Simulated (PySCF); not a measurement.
**How the electrostatic solvation energy scales with the dielectric constant**

System: Cl2Ge, singlet, at a GFN2-xTB geometry. Level: PBE/def2-SVP (PySCF). Sums are taken with unrounded values, so a last digit can differ.

IEF-PCM at a fixed geometry gives E(solvent) - E(gas) = -1.84 kcal/mol in water (ε = 78.3553). Other solvents: tetrahydrofuran (ε = 7.4257), toluene (ε = 2.3741).

Estimate the other solvents by scaling with f(ε) = (ε - 1)/(2ε + 1) (Onsager, for a dipole).

f = 0.4905 for water; each estimate is -1.84 × f(ε)/0.4905.
| solvent | f(ε) | estimate (kcal/mol) | IEF-PCM run (kcal/mol) |
|---|---|---|---|
| tetrahydrofuran | 0.4054 | -1.52 | -1.48 |
| toluene | 0.2390 | -0.89 | -0.83 |
The scaling leaves out higher multipoles, the cavity's shape and the solute's polarisation. Cavity and dispersion terms are in neither column.
